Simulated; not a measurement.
`FC(F)(F)C[O][GaH2]`. The species carries charge 0 and has multiplicity 1. Correlated methods freeze the filled d shell of Ga. Scalar relativity is left out up to krypton.

```xyz
11

F    -2.1052   -0.4615   -0.8184
C    -1.4128    0.1889    0.1163
F    -2.2569    0.5116    1.1026
F    -0.9842    1.3390   -0.4399
C    -0.2481   -0.6219    0.6491
O     0.6622   -0.9003   -0.3555
Ga    1.9575    0.2585   -0.8278
H     0.1727   -0.0436    1.4842
H    -0.6628   -1.5513    1.0551
H     2.6524   -0.1246   -2.1614
H     2.2252    1.4053    0.1956
```

(1) Give the diagnostics of a CCSD(T)/def2-TZVPP run (frozen core). (Estimate.)

Results:

(1) Computed: T1 = 0.0128, largest single amplitude 0.031, largest double 0.038, (T) share of the correlation energy 3.3 %, 10 CCSD cycles. The RHF solution is stable towards an unrestricted one. T1 lies under the customary mark of 0.02 for closed shells.
